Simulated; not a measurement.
# Energy profile

The step: SiNH₄Cl ([NH2][SiH2][Cl]) + CH₄ → CH₅ClSi ([CH3][SiH2][Cl]) + NH₃; bonds formed: Si1–C7, N2–H6; bonds broken: Si1–N2, H6–C7 (atoms numbered as in the saddle structure below).

```xyz
12
angstrom
Si 0.4434 -0.4634 -0.8223
N 1.1653 0.7701 0.3711
H 1.6443 -0.5541 -1.7228
H 0.3827 -1.8584 -0.3177
Cl -0.8163 0.3279 -2.2772
H 0.0516 0.5121 0.7749
C -1.2629 -0.1742 0.6662
H 2.0051 0.4982 0.8709
H 1.2808 1.7004 -0.0153
H -1.8534 0.7439 0.7700
H -1.1762 -0.6556 1.6496
H -1.8644 -0.8472 0.0527
```

Electronic energies by CCSD(T) at an estimated basis limit (MP2 extrapolated from triple and quadruple zeta, plus CCSD(T) − MP2 in triple zeta), on PBE0-D4/def2-TZVP structures; CH$_{8}$ClNSi, singlet; no counterpoise correction. Program: an electronic-structure code. Basis: def2-TZVPP and def2-QZVPP. Cores are frozen in the correlated methods. Extrapolation: Hartree–Fock as exp(−7.88 √X), correlation as X^−2.97.

(1) Give the profile in eV, counted from the separated reactants. (An estimate is asked for; the value comes from the calculation.)

T1 diagnostic: at most 0.010.

Answers

(1) The calculation gives:
```json
{"point": "separated: SiNH$_{4}$Cl (linked as [NH2][SiH2][Cl]; Si1, N2, H3, H4, Cl5, H8, H9; singlet) + CH$_{4}$ (H6, C7, H10, H11, H12; singlet)", "eV": "0.000"}
{"point": "start structure", "eV": "-0.068"}
{"point": "saddle", "eV": "2.922"}
{"point": "end structure", "eV": "0.477"}
{"point": "separated: CH$_{5}$ClSi (linked as [CH3][SiH2][Cl]; Si1, H3, H4, Cl5, C7, H10, H11, H12; singlet) + NH$_{3}$ (N2, H6, H8, H9; singlet)", "eV": "0.637"}
```

For scale, one of the runs: CCSD(T)/def2-TZVPP, 258 basis functions, launched by `dft run in.yaml --threads 4 --pin off --events-out ev --progress --plain --max-ram 9574MiB`. The run took 120 s on 4 CPU threads of an Arm Neoverse V2 (shared host), with 5.7 GiB of host memory at its peak.
